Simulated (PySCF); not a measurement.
Isomers of C4H9B, mass 68.080 u with the commonest isotopes. Computed with PySCF 2.14.0, PBE0-D3(BJ)/def2-SVP geometry optimisation, gas phase. One conformer each, none proved a minimum here; rigid rotors.

Problem. Order these by rotational constant A, smallest first.
A. `[BH2:1][CH:2]1[CH2:3][CH2:4][CH2:5]1` with H–B1–C2–C3 -37° and 146°, B1–C2–C3–C4 -148°, C2–C3–C4–C5 16°, C3–C4–C5–C2 -16°, B1–C2–C5–C4 147°
B. BMe2(vinyl), `CB(C)C=C`
C. `[BH2:1][CH2:2][C:3](=[CH2:4])[CH3:5]` with H–B1–C2–C3 -16° and 167°, B1–C2–C3–C4 -111°

Solution. B (7238 MHz), C (7437 MHz), A (9916 MHz).

Problem. Order these by rotational constant B, largest first.
A. `[BH2:1][CH:2]1[CH2:3][CH2:4][CH2:5]1` with H–B1–C2–C3 -37° and 146°, B1–C2–C3–C4 -148°, C2–C3–C4–C5 16°, C3–C4–C5–C2 -16°, B1–C2–C5–C4 147°
B. `[BH2:1][CH2:2][C:3](=[CH2:4])[CH3:5]` with H–B1–C2–C3 -16° and 167°, B1–C2–C3–C4 -111°
C. BMe2(vinyl), `C=CB(C)C`

Solution. A (4273 MHz), B (3849 MHz), C (3549 MHz).

Problem. Order these by radius of gyration √(Σ m r²/M), smallest first.
A. `[BH2:1][CH2:2][C:3](=[CH2:4])[CH3:5]` with H–B1–C2–C3 -16° and 167°, B1–C2–C3–C4 -111°
B. BMe2(vinyl), `C=CB(C)C`
C. `[BH2:1][CH:2]1[CH2:3][CH2:4][CH2:5]1` with H–B1–C2–C3 -37° and 146°, B1–C2–C3–C4 -148°, C2–C3–C4–C5 16°, C3–C4–C5–C2 -16°, B1–C2–C5–C4 147°

Solution. C (1.536 Å), A (1.655 Å), B (1.753 Å).

```csv
SMILES,point group,Ia (u·Å²),Ib (u·Å²),Ic (u·Å²),κ,μa (D),μb (D),μc (D)
C=CB(C)C,–,69.83,142.39,206.00,-0.54,0.32,0.02,0.05
BCC(=C)C,C1,67.95,131.30,173.72,-0.58,0.02,0.30,0.60
BC1CCC1,near Cs,50.96,118.28,152.06,-0.71,0.68,0.01,0.33
```

Timing: 3 timed runs behind this (PBE0-D3(BJ)/def2-SVP geometry optimisation; inputs of 14 atoms) needed 49 s to 2.9 min of wall time each, on one thread of Arm Neoverse V1 or Intel Xeon at 2.7 GHz (where recorded). Some hosts were shared with other jobs.
